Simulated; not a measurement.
Input (revPBE/def2-TZVPD):

Input:
```yaml
crystal:
  periodic: [false, false, false]
  atoms:
    - {symbol: C, position_ang: [3.53310130, -0.03589951, 0.67359730]}
    - {symbol: C, position_ang: [2.35463724, -0.72560393, -0.00755698]}
    - {symbol: C, position_ang: [1.08743007, 0.12501991, -0.01033357]}
    - {symbol: C, position_ang: [-0.10469608, -0.57555667, -0.69853606]}
    - {symbol: C, position_ang: [-1.34376352, 0.24454664, -0.72200919]}
    - {symbol: C, position_ang: [-2.22072172, 0.37926890, 0.46658902]}
    - {symbol: O, position_ang: [-3.58767311, 0.62511963, 0.13091638]}
    - {symbol: H, position_ang: [3.78080555, 0.90361459, 0.17387671]}
    - {symbol: H, position_ang: [3.30353290, 0.19591414, 1.71636840]}
    - {symbol: H, position_ang: [4.42524493, -0.66469311, 0.66126049]}
    - {symbol: H, position_ang: [2.62124247, -0.97529694, -1.03966182]}
    - {symbol: H, position_ang: [2.14721843, -1.67760211, 0.49181465]}
    - {symbol: H, position_ang: [1.28299356, 1.07611503, -0.51541129]}
    - {symbol: H, position_ang: [0.81232874, 0.37467716, 1.01927416]}
    - {symbol: H, position_ang: [-0.29332110, -1.51905281, -0.17245633]}
    - {symbol: H, position_ang: [0.19254340, -0.83581532, -1.71889409]}
    - {symbol: H, position_ang: [-1.50369725, 0.94879733, -1.53196255]}
    - {symbol: H, position_ang: [-1.93217211, 1.23851912, 1.08695465]}
    - {symbol: H, position_ang: [-2.12714658, -0.51188412, 1.10443934]}
    - {symbol: H, position_ang: [-3.84411177, -0.02490177, -0.53343652]}
basis:
  gaussian:
    orbitals: def2-TZVPD
hamiltonian:
  xc: {name: revPBE}
magnetization: {spin_polarized: true, initial_magnetization: 1}
output: {forces: true}
```

Output:

```
Functional definition: revPBE
integrals: 0.44 GiB planned
1891 factors; their error is unknown
0.53 GiB of the device are held for the grids
2.68 GiB of device memory are held for the factors and their scratch space
mean field: 3.50 GiB planned
mean field evaluation 1: about -8458.1365 eV, gradient 6.9e1 eV
mean field evaluation 2: about -8397.2968 eV, gradient 1.3e2 eV
mean field evaluation 4: about -8479.8664 eV, gradient 1.1e1 eV
mean field evaluation 8: about -8480.3754 eV, gradient 3.1e-1 eV
mean field evaluation 16: about -8480.2869 eV, gradient 1.0e-2 eV
mean field -8480.28685651 eV, -311.6447938319 hartree, gradient 5.8e-5 eV, S^2 0.753911; 0 other end points of the search recorded, 0 dependent functions left out
the calculation of the forces begins
reference -8480.28694246 eV, -311.6447969903 hartree; 29, 28 occupied and 350, 351 virtual orbitals, 1891 factors
Total energy: -8480.28694246 eV, -311.6447969903 hartree
Atom 0 at     3.533101    -0.035900     0.673597 Å, force    -0.024798    -0.031112    -0.022399 eV/Å
Atom 1 at     2.354637    -0.725604    -0.007557 Å, force     0.041116     0.068679     0.042518 eV/Å
Atom 2 at     1.087430     0.125020    -0.010334 Å, force     0.028279    -0.069359    -0.027168 eV/Å
Atom 3 at    -0.104696    -0.575557    -0.698536 Å, force    -0.059617     0.057859    -0.017241 eV/Å
Atom 4 at    -1.343764     0.244547    -0.722009 Å, force     0.016601    -0.094059     0.032866 eV/Å
Atom 5 at    -2.220722     0.379269     0.466589 Å, force     0.076992    -0.059609    -0.125251 eV/Å
Atom 6 at    -3.587673     0.625120     0.130916 Å, force    -0.399165     0.438169     0.266630 eV/Å
Atom 7 at     3.780806     0.903615     0.173877 Å, force     0.089547     0.258500    -0.124851 eV/Å
Atom 8 at     3.303533     0.195914     1.716368 Å, force    -0.039012     0.068092     0.290447 eV/Å
Atom 9 at     4.425245    -0.664693     0.661260 Å, force     0.259787    -0.167226     0.003628 eV/Å
Atom 10 at     2.621242    -0.975297    -1.039662 Å, force     0.083932    -0.083770    -0.287485 eV/Å
Atom 11 at     2.147218    -1.677602     0.491815 Å, force    -0.047034    -0.276325     0.132924 eV/Å
Atom 12 at     1.282994     1.076115    -0.515411 Å, force     0.052333     0.273074    -0.137723 eV/Å
Atom 13 at     0.812329     0.374677     1.019274 Å, force    -0.068797     0.078088     0.282187 eV/Å
Atom 14 at    -0.293321    -1.519053    -0.172456 Å, force    -0.051205    -0.273489     0.138540 eV/Å
Atom 15 at     0.192543    -0.835815    -1.718894 Å, force     0.082592    -0.083418    -0.296567 eV/Å
Atom 16 at    -1.503697     0.948797    -1.531963 Å, force    -0.049069     0.216707    -0.254260 eV/Å
Atom 17 at    -1.932172     1.238519     1.086955 Å, force     0.064477     0.258801     0.204863 eV/Å
Atom 18 at    -2.127147    -0.511884     1.104439 Å, force     0.038231    -0.256755     0.218970 eV/Å
Atom 19 at    -3.844112    -0.024902    -0.533437 Å, force    -0.095190    -0.322847    -0.320627 eV/Å
Dipole moment:     0.326931    -0.222366    -0.107097 e Å
```

It need not be the lowest isomer of its formula.
